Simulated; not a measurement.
Calculated with an electronic-structure code (gas phase, PBE0-D4/def2-TZVP geometries, no zero-point term in ΔE). CCSD(T)/CBS is the MP2 limit (def2-TZVPP, def2-QZVPP) plus CCSD(T) − MP2 in def2-TZVPP, frozen cores. This one scheme is used for every species. DFT in def2-TZVPP. HSE06 is defined as in plane-wave codes. Each species was taken in one conformer, which may not be the lowest.

Reaction (formal exchange of groups at the Al–F bond): `[F][AlH][SH]` + `C=NC(C)(O)F` → `C=[N][AlH][SH]` + `CC(O)(F)F`

(1) Is it downhill or uphill in electronic energy at CCSD(T)/CBS, and by how much? (An estimate is asked.)

(2) What do these levels give: PBE-D4, BLYP-D4, r2SCANh-D4, BHLYP-D4, HSE06, BHLYP, HF/def2-SVP, CCSD/def2-SVP, SCS-MP2/def2-TZVPP, CCSD(T)/def2-TZVPP, HF/def2-QZVPP, MP2/CBS(def2)? (Estimate.)

Largest T1 diagnostic among the species: 0.013.

Answers

(1) Computed: Uphill: ΔE = +1.15 eV.

(2) The calculation gave: PBE-D4 0.98, BLYP-D4 1.01, r2SCANh-D4 0.99, BHLYP-D4 0.99, HSE06 0.96, BHLYP 0.98, HF/def2-SVP 0.81, CCSD/def2-SVP 1.02, SCS-MP2/def2-TZVPP 1.12, CCSD(T)/def2-TZVPP 1.10, HF/def2-QZVPP 0.94, MP2/CBS(def2) 1.21 eV.

At CCSD(T), def2-SVP lies −0.12 eV from the extrapolated value and def2-TZVPP −0.05 eV. In def2-TZVPP, CCSD(T) changes the Hartree–Fock value by +0.19 eV (the triples alone add +0.02 eV) and MP2 changes it by +0.25 eV. Leaving LDA and LC-ωPBE aside and taking each functional with its dispersion term where it has one, the values, not all of them listed here, spread over 0.07 eV, from HSE06-D4 to PBE-QIDH.

Wall times of runs on species here (5 to 12 atoms): BLYP-D4/def2-TZVPP single point (4 runs), 0.8 to 2.5 s each on 2 to 4 threads; BHLYP-D4/def2-TZVPP single point (4 runs), 1.1 to 3.8 s each on 2 to 4 threads; MP2/def2-QZVPP single point (3 runs), 16 to 33 s each on 2 to 4 threads; CCSD(T)/def2-QZVPP single point, 4.3 min on 2 threads. They ran on AMD EPYC 7B13 or Arm Neoverse V1 (where recorded). Some hosts were shared, so the times are rough. The program was a development build.
